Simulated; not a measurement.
Reaction (substitution at a C–B bond): `CBCCO` + `N[Si](O)(F)F` → `CO[Si](N)(F)F` + `BCCO`

Gas-phase electronic energies from the program, PBE0-D4/def2-TZVP geometries. CCSD(T)/CBS is the MP2 limit (def2-TZVPP, def2-QZVPP) plus CCSD(T) − MP2 in def2-TZVPP, frozen cores. Each species was taken in one conformer, which may not be the lowest.

`CBCCO`:

Cartesian coordinates in Å:
```
C 1.239 1.547 -0.212
B 0.799 0.258 -0.966
C -0.223 -0.798 -0.433
C -0.930 -0.517 0.877
O -1.730 -1.592 1.330
H 0.613 1.853 0.628
H 1.387 2.395 -0.886
H 2.242 1.334 0.191
H 1.320 0.018 -2.024
H -0.956 -0.977 -1.236
H 0.317 -1.755 -0.362
H -0.201 -0.345 1.672
H -1.530 0.400 0.792
H -2.346 -1.822 0.631
```

`N[Si](O)(F)F`:

Z-matrix (Å, degrees):
```
Si
O 1 1.619
F 1 1.581 2 104.1
N 1 1.686 2 112.4 3 125.7
F 1 1.584 2 112.9 3 -114.3
H 2 0.958 1 117.2 3 -175.6
H 4 1.006 1 121.2 2 -53.5
H 4 1.006 1 120.5 2 156.7
```

`CO[Si](N)(F)F`:

Z-matrix (Å, degrees):
```
C
O 1 1.413
H 1 1.093 2 110.5
H 1 1.093 2 111.5 3 -121.5
H 1 1.091 2 108.0 3 118.9
Si 2 1.611 1 126.4 3 81.0
F 6 1.591 2 107.7 1 35.8
N 6 1.675 2 108.8 1 161.6
F 6 1.585 2 113.4 1 -78.2
H 8 1.004 6 122.5 2 -39.6
H 8 1.004 6 122.6 2 155.6
```

`BCCO`:

Z-matrix (Å, degrees):
```
C
C 1 1.515
B 1 1.550 2 117.8
H 1 1.099 2 111.5 3 -130.0
H 1 1.107 2 108.9 3 116.3
O 2 1.413 1 113.7 3 -169.3
H 2 1.092 1 109.9 3 -51.2
H 2 1.099 1 109.9 3 66.1
H 3 1.199 1 121.5 2 13.5
H 3 1.197 1 120.0 2 -169.4
H 6 0.961 2 108.3 1 -59.4
```

| species | SCS-MP2/def2-QZVPP energy (Eh) |
| --- | --- |
| `CBCCO` | -219.41466 |
| `N[Si](O)(F)F` | -620.45192 |
| `CO[Si](N)(F)F` | -659.66729 |
| `BCCO` | -180.15958 |

Q: Work out ΔE.

A: ΔE = (-659.66729) + (-180.15958) − (-219.41466) − (-620.45192) = 0.03971 Eh = +24.9 kcal/mol. CCSD(T)/CBS gives +25.9 kcal/mol.

Largest T1 diagnostic among the species: 0.011.

At CCSD(T), def2-SVP lies −3.9 kcal/mol from the extrapolated value and def2-TZVPP −0.6 kcal/mol. In def2-TZVPP, CCSD(T) changes the Hartree–Fock value by +4.3 kcal/mol (the triples alone add +0.4 kcal/mol) and MP2 changes it by +5.7 kcal/mol. Leaving LDA and LC-ωPBE aside and taking each functional with its dispersion term where it has one, the values, not all of them listed here, spread over 3.4 kcal/mol, from BHLYP-D4 to B97M-V. LDA lies +1.6 kcal/mol from PBE without D4.

Wall times of runs on species here (8 to 14 atoms): PBE0-D4/def2-TZVPP single point (4 runs), 1.6 to 3.5 s each; LC-wPBE/def2-TZVPP single point (3 runs), 1.6 to 2.8 s each; CCSD(T)/def2-SVP single point (4 runs), 2.1 to 9.5 s each; MP2/def2-QZVPP single point (4 runs), 15 to 26 s each; PBE0-D4/def2-TZVP relaxation (4 runs), 23 to 70 s each; PBE0-D4/def2-TZVP vibrational analysis (4 runs), 74 s to 3.1 min each. They ran on 2 to 4 threads of various AMD EPYC, Arm Neoverse and Intel Xeon processors (where recorded). Some hosts were shared, and the program was a development build.
